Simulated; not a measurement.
Computed with an electronic-structure code.

A structure relaxed at PBE0-D4/def2-TZVP, charge 0, multiplicity 1:

```json
{"atom": "C1", "x (Å)": "-2.2892", "y (Å)": "0.0034", "z (Å)": "0.9572"}
{"atom": "C2", "x (Å)": "-0.8198", "y (Å)": "0.3694", "z (Å)": "0.7710"}
{"atom": "C3", "x (Å)": "-0.1542", "y (Å)": "0.5868", "z (Å)": "2.1344"}
{"atom": "B4", "x (Å)": "0.0114", "y (Å)": "-0.6992", "z (Å)": "-0.0642"}
{"atom": "N5", "x (Å)": "-0.2365", "y (Å)": "-2.0611", "z (Å)": "0.1230"}
{"atom": "C6", "x (Å)": "1.1052", "y (Å)": "-0.2641", "z (Å)": "-1.1299"}
{"atom": "C7", "x (Å)": "0.3900", "y (Å)": "0.2693", "z (Å)": "-2.3752"}
{"atom": "C8", "x (Å)": "2.0905", "y (Å)": "0.7767", "z (Å)": "-0.6055"}
{"atom": "H9", "x (Å)": "-2.4042", "y (Å)": "-0.9172", "z (Å)": "1.5402"}
{"atom": "H10", "x (Å)": "-2.8277", "y (Å)": "0.7858", "z (Å)": "1.5019"}
{"atom": "H11", "x (Å)": "-2.7976", "y (Å)": "-0.1481", "z (Å)": "0.0015"}
{"atom": "H12", "x (Å)": "-0.7805", "y (Å)": "1.3263", "z (Å)": "0.2343"}
{"atom": "H13", "x (Å)": "-0.6795", "y (Å)": "1.3555", "z (Å)": "2.7107"}
{"atom": "H14", "x (Å)": "-0.1679", "y (Å)": "-0.3339", "z (Å)": "2.7261"}
{"atom": "H15", "x (Å)": "0.8885", "y (Å)": "0.8989", "z (Å)": "2.0401"}
{"atom": "H16", "x (Å)": "0.2839", "y (Å)": "-2.7799", "z (Å)": "-0.3505"}
{"atom": "H17", "x (Å)": "-0.9524", "y (Å)": "-2.4195", "z (Å)": "0.7320"}
{"atom": "H18", "x (Å)": "1.6806", "y (Å)": "-1.1499", "z (Å)": "-1.4345"}
{"atom": "H19", "x (Å)": "-0.2824", "y (Å)": "-0.4750", "z (Å)": "-2.8106"}
{"atom": "H20", "x (Å)": "-0.2081", "y (Å)": "1.1544", "z (Å)": "-2.1366"}
{"atom": "H21", "x (Å)": "1.1089", "y (Å)": "0.5619", "z (Å)": "-3.1476"}
{"atom": "H22", "x (Å)": "1.5722", "y (Å)": "1.6859", "z (Å)": "-0.2856"}
{"atom": "H23", "x (Å)": "2.6628", "y (Å)": "0.4053", "z (Å)": "0.2488"}
{"atom": "H24", "x (Å)": "2.8060", "y (Å)": "1.0684", "z (Å)": "-1.3813"}
```

Task: Give its formula and SMILES.

Result: C6H16BN, `CC(C)B(N)C(C)C`.

Task: Point group (tolerance 0.08 Å, 0.16 Å for H)?

Result: C1.

Task: Summarise the bond lengths by kind.

Result: 4 × C–C 1.526 to 1.533 Å; 14 × C–H 1.092 to 1.099 Å; 2 × B–C 1.588 to 1.591 Å; 1 × B–N 1.397 Å; 2 × H–N 1.006 Å.

Wall time of a run on this molecule (24 atoms): PBE0-D4/def2-TZVP relaxation, 28 s. It ran on one NVIDIA H100 GPU, with 4 threads of AMD EPYC 7R13. The host and GPU were shared with other jobs. The program was a development build.
